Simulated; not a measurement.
The numbers below are computed, except where a source is named.
All-electron atom: the nobelium ion No+ in [Rn] 5f14 7s1. Level of theory: Dirac Kohn-Sham, Wu-Cohen GGA, spin-unpolarised, spherical densities, point nucleus (a radial shooting solver on a logarithmic mesh with Libxc functionals).

Normalised radial functions P(r) = r R(r) (large component), r in bohr:

r            7s1/2
0.0004924   0.0203
0.0007957   0.0268
0.001276    0.0343
0.002062    0.0420
0.003305    0.0474
0.005341    0.0454
0.008563    0.0285
0.01384    -0.0093
0.02236    -0.0564
0.03585    -0.0635
0.05794     0.0205
0.0929      0.0972
0.1501     -0.0386
0.2407     -0.1123
0.389       0.1609
0.6286     -0.0098
1.008      -0.2927
1.629       0.1564
2.611       0.6092
4.22        0.4582
6.765       0.1202
10.93       0.0069

7s1/2: eigenvalue -9.749 eV, 6 radial nodes at r = 0.0125, 0.0532, 0.137, 0.299, 0.622, 1.45 bohr, <r> = 3.38 bohr, 90 % of the charge inside 4.94 bohr.

Cost: the calculation behind this took 0.3 s on one thread of Arm Neoverse N1. The host was shared with other jobs, which can slow a run.
